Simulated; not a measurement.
The numbers below are computed, except where a source is named.
Task: These are the eigenvalues of the occupied orbitals of an atom or ion with whole-number occupations (hartree). Level of theory: Dirac Kohn-Sham, PBE, spin-unpolarised, spherical densities, point nucleus (a radial shooting solver on a logarithmic mesh with Libxc functionals).

| orbital | eigenvalue |
|---|---|
| 1s1/2 | -6914.822 |
| 2s1/2 | -1398.794 |
| 2p1/2 | -1353.939 |
| 2p3/2 | -973.3529 |
| 3s1/2 | -373.1934 |
| 3p1/2 | -353.4293 |
| 3p3/2 | -261.5591 |
| 3d3/2 | -233.8992 |
| 3d5/2 | -218.1271 |
| 4s1/2 | -105.7391 |
| 4p1/2 | -96.50292 |
| 4p3/2 | -70.43791 |
| 4d3/2 | -57.03233 |
| 4d5/2 | -52.81116 |
| 4f5/2 | -35.20720 |
| 4f7/2 | -33.97079 |
| 5s1/2 | -26.95204 |
| 5p1/2 | -22.93760 |
| 5p3/2 | -15.54702 |
| 5d3/2 | -9.97369 |
| 5d5/2 | -8.92940 |
| 6s1/2 | -4.64020 |
| 6p1/2 | -3.24443 |
| 5f5/2 | -2.40226 |
| 5f7/2 | -2.18855 |
| 6p3/2 | -1.76719 |
| 7s1/2 | -0.31434 |
| 6d3/2 | -0.29894 |
| 6d5/2 | -0.19907 |

Which element is it, and in what charge state? The configuration may be excited. Open shells, if any, are shared by 2j + 1.

Result: Z = 111, roentgenium, charge 0: Rg in [Rn] 5f14 6d10 7s1. The list shows which subshells hold electrons but not how many an open one holds; the 1s level, -6914.8 hartree, gives Z - s = 117.6 by -(Z - s)^2/2, which with screening and relativity narrows Z to a few neighbours, and the depths of the outer levels then fix element, charge and occupations together.

Cost: the calculation behind this took 0.21 s (wall time) on one thread (processor not recorded).
